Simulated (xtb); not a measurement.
xtb input (GFN2-xTB):

```bash
xtb mol.xyz --gfn 2 --sp --chrg 0 --uhf 0
```
mol.xyz:
```
4

Zr     0.02771711    -0.22005480     0.34240036
O     -0.05811868    -1.65909430    -0.67111565
O      0.70364923     1.37833465    -0.58152725
O     -0.78411610     1.38103364    -0.45935892
```

Output:

```
           -------------------------------------------------
          |                Calculation Setup                |
           -------------------------------------------------

           -------------------------------------------------
          |                 G F N 2 - x T B                 |
           -------------------------------------------------

        Reference                      10.1021/acs.jctc.8b01176
      * Hamiltonian:
        H0-scaling (s, p, d)           1.850000    2.230000    2.230000
        zeta-weighting                 0.500000
      * Dispersion:
        s8                             2.700000
        a1                             0.520000
        a2                             5.000000
        s9                             5.000000
      * Repulsion:
        kExp                           1.500000    1.000000
        rExp                           1.000000
      * Coulomb:
        alpha                          2.000000
        third order                    shell-resolved
        anisotropic                    true
        a3                             3.000000
        a5                             4.000000
        cn-shift                       1.200000
        cn-exp                         4.000000
        max-rad                        5.000000

          ...................................................
          :                      SETUP                      :
          :.................................................:
          :  # basis functions                  22          :
          :  # atomic orbitals                  21          :
          :  # shells                            9          :
          :  # electrons                        22          :
          :  max. iterations                   250          :
          :  Hamiltonian                  GFN2-xTB          :
          :  restarted?                      false          :
          :  GBSA solvation                  false          :
          :  PC potential                    false          :
          :  electronic temp.          300.0000000     K    :
          :  accuracy                    1.0000000          :
          :  -> integral cutoff          0.2500000E+02      :
          :  -> integral neglect         0.1000000E-07      :
          :  -> SCF convergence          0.1000000E-05 Eh   :
          :  -> wf. convergence          0.1000000E-03 e    :
          :  Broyden damping             0.4000000          :
          :  net charge                          0          :
          :  unpaired electrons                  0          :
          ...................................................

 iter      E             dE          RMSdq      gap      omega  full diag
   1    -13.5591498 -0.135591E+02  0.245E+01    0.51       0.0  T
   2    -13.6525251 -0.933753E-01  0.158E+01    3.07       1.0  T
   3    -13.5089067  0.143618E+00  0.119E+01    1.15       1.0  T
   4    -13.6909757 -0.182069E+00  0.396E+00    1.58       1.0  T
   5    -13.7071245 -0.161488E-01  0.103E+00    2.13       1.0  T
   6    -13.7073811 -0.256624E-03  0.110E+00    2.31       1.0  T
   7    -13.7081396 -0.758453E-03  0.358E-01    2.34       1.0  T
   8    -13.7082535 -0.113914E-03  0.745E-02    2.28       1.0  T
   9    -13.7082566 -0.307213E-05  0.305E-02    2.26       1.6  T
  10    -13.7082578 -0.119466E-05  0.769E-03    2.27       6.5  T
  11    -13.7082578 -0.368374E-07  0.424E-03    2.27      11.8  T
  12    -13.7082578 -0.260685E-07  0.576E-04    2.27      86.8  T
  13    -13.7082578 -0.400140E-09  0.297E-04    2.27     168.6  T

   *** convergence criteria satisfied after 13 iterations ***

         #    Occupation            Energy/Eh            Energy/eV
      -------------------------------------------------------------
         1        2.0000           -0.7634842             -20.7755
       ...           ...                  ...                  ...
         5        2.0000           -0.5526059             -15.0372
         6        2.0000           -0.5254856             -14.2992
         7        2.0000           -0.4474517             -12.1758
         8        2.0000           -0.4432996             -12.0628
         9        2.0000           -0.4364916             -11.8775
        10        2.0000           -0.4342251             -11.8159
        11        2.0000           -0.4172085             -11.3528 (HOMO)
        12                         -0.3337506              -9.0818 (LUMO)
        13                         -0.3082501              -8.3879
        14                         -0.3049960              -8.2994
        15                         -0.2632863              -7.1644
        16                         -0.2443670              -6.6496
       ...                                ...                  ...
        21                          0.4373516              11.9009
      -------------------------------------------------------------
                  HL-Gap            0.0834579 Eh            2.2710 eV
             Fermi-level           -0.3754796 Eh          -10.2173 eV

 SCC (total)                   0 d,  0 h,  0 min,  0.005 sec
 SCC setup                      ...        0 min,  0.000 sec (  3.614%)
 Dispersion                     ...        0 min,  0.000 sec (  0.723%)
 classical contributions        ...        0 min,  0.000 sec (  0.454%)
 integral evaluation            ...        0 min,  0.001 sec ( 16.524%)
 iterations                     ...        0 min,  0.003 sec ( 54.440%)
 molecular gradient             ...        0 min,  0.001 sec ( 21.872%)
 printout                       ...        0 min,  0.000 sec (  2.095%)

         :::::::::::::::::::::::::::::::::::::::::::::::::::::
         ::                     SUMMARY                     ::
         :::::::::::::::::::::::::::::::::::::::::::::::::::::
         :: total energy             -13.668963079859 Eh    ::
         :: gradient norm              0.060649114141 Eh/a0 ::
         :: HOMO-LUMO gap              2.271006127464 eV    ::
         ::.................................................::
         :: SCC energy               -13.708257785634 Eh    ::
         :: -> isotropic ES            0.099738177308 Eh    ::
         :: -> anisotropic ES          0.010033500936 Eh    ::
         :: -> anisotropic XC         -0.028354100767 Eh    ::
         :: -> dispersion             -0.002155762416 Eh    ::
         :: repulsion energy           0.039294705775 Eh    ::
         :: add. restraining           0.000000000000 Eh    ::
         :: total charge               0.000000000000 e     ::
         :::::::::::::::::::::::::::::::::::::::::::::::::::::

           -------------------------------------------------
          |                Property Printout                |
           -------------------------------------------------

    * Orbital Energies and Occupations

         #    Occupation            Energy/Eh            Energy/eV
      -------------------------------------------------------------
         1        2.0000           -0.7634842             -20.7755
         2        2.0000           -0.6941929             -18.8900
         3        2.0000           -0.6695412             -18.2191
         4        2.0000           -0.5587252             -15.2037
         5        2.0000           -0.5526059             -15.0372
         6        2.0000           -0.5254856             -14.2992
         7        2.0000           -0.4474517             -12.1758
         8        2.0000           -0.4432996             -12.0628
         9        2.0000           -0.4364916             -11.8775
        10        2.0000           -0.4342251             -11.8159
        11        2.0000           -0.4172085             -11.3528 (HOMO)
Note: The following floating-point exceptions are signalling: IEEE_DENORMAL
normal termination of xtb
        12                         -0.3337506              -9.0818 (LUMO)
        13                         -0.3082501              -8.3879
        14                         -0.3049960              -8.2994
        15                         -0.2632863              -7.1644
        16                         -0.2443670              -6.6496
        17                         -0.1867485              -5.0817
        18                         -0.1263959              -3.4394
        19                          0.0262267               0.7137
        20                          0.2299238               6.2565
        21                          0.4373516              11.9009
      -------------------------------------------------------------
                  HL-Gap            0.0834579 Eh            2.2710 eV
             Fermi-level           -0.3754796 Eh          -10.2173 eV

     #   Z          covCN         q      C6AA      α(0)
     1  40 Zr       2.104     1.115   433.793    47.702
     2   8 O        0.702    -0.508    24.035     6.569
     3   8 O        1.565    -0.304    19.129     5.901
     4   8 O        1.565    -0.304    19.129     5.901

 Mol. C6AA /au·bohr⁶  :       1131.068109
 Mol. C8AA /au·bohr⁸  :     105244.399397
 Mol. α(0) /au        :         66.073033

Wiberg/Mayer (AO) data.
largest (>0.10) Wiberg bond orders for each atom

 ---------------------------------------------------------------------------
     #   Z sym  total        # sym  WBO       # sym  WBO       # sym  WBO
 ---------------------------------------------------------------------------
     1  40 Zr   4.252 --     2 O    2.152     3 O    1.050     4 O    1.050
     2   8 O    2.329 --     1 Zr   2.152
     3   8 O    2.127 --     1 Zr   1.050     4 O    0.989
     4   8 O    2.127 --     1 Zr   1.050     3 O    0.989
 ---------------------------------------------------------------------------

Topologies differ in total number of bonds
Writing topology from bond orders to xtbtopo.mol

molecular dipole:
                 x           y           z       tot (Debye)
 q only:        0.160      -0.455       1.963
   full:        0.306      -0.568       3.740       9.646
molecular quadrupole (traceless):
                xx          xy          yy          xz          yz          zz
 q only:        3.730      -0.115      -7.852       0.030      -1.143       4.122
  q+dip:        1.633      -0.183      -8.625       0.439      -2.006       6.992
   full:        5.542      -0.245     -13.052       0.158      -2.575       7.511

           -------------------------------------------------
          | TOTAL ENERGY              -13.668963079859 Eh   |
          | GRADIENT NORM               0.060649114141 Eh/α |
          | HOMO-LUMO GAP               2.271006127464 eV   |
           -------------------------------------------------

------------------------------------------------------------------------
------------------------------------------------------------------------
 total:
 SCF:
```
